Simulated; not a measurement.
All-electron atom: the plutonium ion Pu88+ in [He] 2s2 2p2. Method: scalar-relativistic Kohn-Sham, LDA (Slater exchange, VWN5 correlation), spin-polarised, spherical densities, finite nucleus; open shells are filled with parallel spins first (spin-orbit coupling, left out, can overturn this in heavy ions); Fermi nuclear charge, rms radius 5.8948 fm; computed with a radial shooting solver on a logarithmic mesh with Libxc functionals.

Normalised radial functions P(r) = r R(r), r in bohr:

r,1s down
0.0008493,2.8879
0.0009349,3.0743
0.001021,3.2532
0.001124,3.4571
0.001237,3.6701
0.001351,3.8730
0.001487,4.1024
0.001624,4.3197
0.001787,4.5635
0.001967,4.8135
0.002148,5.0471
0.002365,5.3053
0.002603,5.5653
0.002842,5.8033
0.003129,6.0601
0.003417,6.2906
0.003761,6.5335
0.00414,6.7638
0.004521,6.9602
0.004976,7.1541
0.005434,7.3091
0.005981,7.4485
0.006584,7.5516
0.00719,7.6095
0.007914,7.6277
0.008711,7.5941
0.009513,7.5141
0.01047,7.3697
0.01143,7.1830
0.01259,6.9191
0.01385,6.5934
0.01513,6.2430
0.01665,5.8091
0.01833,5.3288
0.02002,4.8562
0.02204,4.3167
0.02406,3.8115
0.02649,3.2624
0.02916,2.7299
0.03184,2.2684
0.03505,1.8057
0.03827,1.4271
0.04212,1.0698
0.04637,0.7737
0.05063,0.5553
0.05574,0.3710
0.06135,0.2363
0.067,0.1493
0.07375,0.0857
0.08053,0.0487
0.08864,0.0246
0.09758,0.0116
0.1066,0.0054
0.1173,0.0021
0.1291,0.0008
0.141,0.0003
0.1552,0.0001
0.1695,0.0000
0.1865,0.0000

1s down: eigenvalue -133488 eV, 0 radial nodes, <r> = 0.0132 bohr, 90 % of the charge inside 0.0245 bohr.

Timing: the run behind this took 0.07 s of wall time on one thread (processor not recorded).
